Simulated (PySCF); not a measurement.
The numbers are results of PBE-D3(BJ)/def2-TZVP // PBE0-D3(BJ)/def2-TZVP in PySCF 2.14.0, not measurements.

```python
import json, numpy as np
from pyscf import gto, dft
from fastk import lowrank_exchange
atoms = """
C      1.324655    -0.087772    -0.210996
O      0.080463    -0.473021    -0.749938
C     -0.976738    -0.315888     0.139545
O     -1.267357     1.020285     0.429459
H      1.575550    -0.695975     0.668119
H      1.328945     0.967275     0.078667
H      2.075191    -0.253456    -0.983218
H     -0.748600    -0.779112     1.107715
H     -1.827313    -0.823755    -0.326642
H     -1.564801     1.441417    -0.382733
"""
def scf(charge, spin, dm0=None):
    mol = gto.M(atom=atoms, basis='def2-tzvp', ecp={}, charge=charge, spin=spin, verbose=4, max_memory=1540)
    mf = dft.KS(mol, xc='pbe').density_fit(auxbasis="def2-universal-jkfit")
    mf.disp = 'd3bj'
    mf.grids.level = 3
    mf.conv_tol = 1e-8
    mf.max_cycle = 60
    mf.kernel(dm0)
    if not mf.converged:
        mf = mf.newton().run(mf.mo_coeff, mf.mo_occ).undo_soscf()
    return mf
mf = scf(0, 0)
lowrank_exchange(mf)  # same exchange matrices as the stock routine, built faster for response steps
e, occ = np.ravel(mf.mo_energy), np.ravel(mf.mo_occ)
ev = 27.211386245988
occupied, empty = np.sort(e[occ > 0]) * ev, np.sort(e[occ == 0]) * ev
print("highest occupied levels (eV):", np.round(occupied[-6:], 3))
print("lowest empty levels (eV):", np.round(empty[:6], 3))
res = dict(converged=bool(mf.converged), energy=mf.e_tot, dispersion=float(mf.get_dispersion()) if mf.do_disp() else 0.0, nlc=bool(mf.do_nlc()), nao=mf.mol.nao, cycles=mf.cycles,
           occupied=occupied[-8:].tolist(), empty=empty[:8].tolist(), dipole=mf.dip_moment().tolist(), s2=float(mf.spin_square()[0]),
           mulliken=mf.mulliken_pop(verbose=3)[1].tolist(), meta_lowdin=mf.mulliken_meta(verbose=3)[1].tolist())
mf.grids = dft.gen_grid.Grids(mf.mol).set(level=1).build()  # coarser grid for the response steps
res["stable_to_uks"] = bool(mf.stability(internal=False, external=True, return_status=True)[3])
json.dump(res, open("result.json", "w"))
```

Output (fastk is a local helper that only speeds up exchange builds; the second block of atomic charges is the meta-Löwdin one):

```
nuclear repulsion = 136.257325160782
number of shells = 68
number of NR pGTOs = 232
number of NR cGTOs = 160
basis = def2-tzvp
ecp = {}

******** <class 'pyscf.df.df_jk.DFRKS'> ********
method = DFRKS
initial guess = minao
damping factor = 0
level_shift factor = 0
DIIS = <class 'pyscf.scf.diis.CDIIS'>
diis_start_cycle = 1
diis_space = 8
diis_damp = 0
SCF conv_tol = 1e-08
SCF conv_tol_grad = None
SCF max_cycles = 60
direct_scf = False
XC library pyscf.dft.libxc version 7.1.2
    S. Lehtola, C. Steigemann, M. J. T. Oliveira, and M. A. L. Marques,  SoftwareX 7, 1–5 (2018)
XC functionals = pbe
    J. P. Perdew, K. Burke, and M. Ernzerhof,  Phys. Rev. Lett. 77, 3865 (1996)
    J. P. Perdew, K. Burke, and M. Ernzerhof,  Phys. Rev. Lett. 78, 1396 (1997)
    J. P. Perdew, K. Burke, and M. Ernzerhof,  Phys. Rev. Lett. 77, 3865 (1996)
    J. P. Perdew, K. Burke, and M. Ernzerhof,  Phys. Rev. Lett. 78, 1396 (1997)
radial grids:
    Treutler-Ahlrichs [JCP 102, 346 (1995); DOI:10.1063/1.469408] (M4) radial grids

becke partition: Becke, JCP 88, 2547 (1988); DOI:10.1063/1.454033
grids dens level: 3
symmetrized grids: False
small_rho_cutoff = 0
Initial guess from minao.
tot grids = 115248
Calc dispersion correction with DFTD3.
Parameters: xc=pbe, version=d3bj, atm=False
init E= -230.358527504994
  HOMO = -0.340956718389407  LUMO = -0.0145877336441664  gap/eV = 8.88095
cycle= 1 E= -229.9384879476  delta_E= 0.42  |g|= 0.895  |ddm|= 2.13
  HOMO = -0.0753113293123313  LUMO = 0.0452904540974486  gap/eV = 3.28174
cycle= 2 E= -229.521082457528  delta_E= 0.417  |g|= 1.73  |ddm|= 2.56
  HOMO = -0.23665748039187  LUMO = 0.00978515072802111  gap/eV = 6.70605
cycle= 3 E= -230.079303047581  delta_E= -0.558  |g|= 0.115  |ddm|= 2.07
  HOMO = -0.230397215742482  LUMO = 0.0128002322881926  gap/eV = 6.61774
cycle= 4 E= -230.081124228966  delta_E= -0.00182  |g|= 0.0674  |ddm|= 0.0953
  HOMO = -0.231054973974977  LUMO = 0.0137515603564218  gap/eV = 6.66153
cycle= 5 E= -230.081923249088  delta_E= -0.000799  |g|= 0.0255  |ddm|= 0.0473
  HOMO = -0.22932693694721  LUMO = 0.0131280970631273  gap/eV = 6.59754
cycle= 6 E= -230.08202050575  delta_E= -9.73e-05  |g|= 0.00879  |ddm|= 0.0198
  HOMO = -0.230131466557502  LUMO = 0.0130986962684467  gap/eV = 6.61863
cycle= 7 E= -230.08203634699  delta_E= -1.58e-05  |g|= 0.00102  |ddm|= 0.00663
  HOMO = -0.230109516811154  LUMO = 0.0130989701671673  gap/eV = 6.61804
cycle= 8 E= -230.08203654355  delta_E= -1.97e-07  |g|= 0.00028  |ddm|= 0.000946
  HOMO = -0.230108687473695  LUMO = 0.0130980364591124  gap/eV = 6.61799
cycle= 9 E= -230.082036558708  delta_E= -1.52e-08  |g|= 0.000105  |ddm|= 0.000246
  HOMO = -0.230116374728379  LUMO = 0.0130935539657671  gap/eV = 6.61808
cycle= 10 E= -230.082036561194  delta_E= -2.49e-09  |g|= 1.62e-05  |ddm|= 8.69e-05
  HOMO = -0.230115756698332  LUMO = 0.0130948841483338  gap/eV = 6.61810
Extra cycle  E= -230.082036561148  delta_E= 4.52e-11  |g|= 2.2e-05  |ddm|= 3.23e-05
converged SCF energy = -230.082036561148
highest occupied levels (eV): [-10.323  -9.925  -8.984  -7.371  -6.931  -6.262]
lowest empty levels (eV): [0.356 1.116 1.63  1.997 2.311 2.742]
Calc dispersion correction with DFTD3.
Parameters: xc=pbe, version=d3bj, atm=False
Dipole moment(X, Y, Z, Debye):  0.08851,  0.03924, -0.38040
 ** Mulliken atomic charges  **
charge of    0C =     -0.21983
charge of    1O =     -0.25061
charge of    2C =      0.05268
charge of    3O =     -0.40482
charge of    4H =      0.10046
charge of    5H =      0.12182
charge of    6H =      0.13001
charge of    7H =      0.07529
charge of    8H =      0.10398
charge of    9H =      0.29103
 ** Mulliken atomic charges  **
charge of    0C =     -0.15009
charge of    1O =     -0.37017
charge of    2C =      0.16022
charge of    3O =     -0.52165
charge of    4H =      0.09899
charge of    5H =      0.11141
charge of    6H =      0.12980
charge of    7H =      0.10008
charge of    8H =      0.10709
charge of    9H =      0.33433
tot grids = 35552
rhf_real2complex: lowest eigs of H = [0.63642064 0.64079624 0.64089386]
<class 'pyscf.df.df_jk.DFRKS'> wavefunction is stable in the real -> complex stability analysis
rhf_external: lowest eigs of H = [0.2345964  0.25049815 0.2594004 ]
<class 'pyscf.df.df_jk.DFRKS'> wavefunction is stable in the RHF/RKS -> UHF/UKS stability analysis
```

Cost: about 50 core-seconds (a rough figure).
